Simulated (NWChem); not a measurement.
System: C$_{2}$H$_{6}$Al$_{2}$F$_{4}$O$_{2}$; SMILES of its parts C[O][Al]([F])[F].C[O][Al]([F])[F]

The following NWChem deck was run.

```
start job
memory heap 200 mb stack 900 mb global 1100 mb
geometry units angstroms noautoz
  Al     0.000000     0.000000    -1.383844
  Al     0.000000     0.000000     1.381765
  O     -0.163141     1.186542    -0.001031
  C     -0.241190     2.605740    -0.001109
  H      0.267063     3.003486    -0.891047
  H     -1.293213     2.926202    -0.003793
  H      0.261647     3.003230     0.892056
  F      1.391266     0.246921    -2.255755
  F     -1.391266    -0.246921    -2.255755
  O      0.163141    -1.186542    -0.001031
  C      0.241190    -2.605740    -0.001109
  H     -0.261647    -3.003230     0.892056
  H     -0.267063    -3.003486    -0.891047
  H      1.293213    -2.926202    -0.003793
  F      1.391199     0.247114     2.253725
  F     -1.391199    -0.247114     2.253725
end
basis spherical
  * library 6-311++g**
end
dft
  xc b3lyp
  iterations 150
  semidirect filesize 400000000
  mulliken
end
task dft energy
```

Structure relaxed at the PBE0/def2-SVP level. No frequency run checked for a minimum.

Q: Predict the main results of this run. (B3LYP/6-311++G** (spherical d).) Quantities: basis functions; energy (Ha); highest occupied level (eV); orbital gap (eV).

A: 
| Property | Value |
|---|---|
| number of basis functions | 278 |
| energy (Ha) | -1115.25 |
| highest occupied level (eV) | -9.59 |
| orbital gap (eV) | 8.39 |
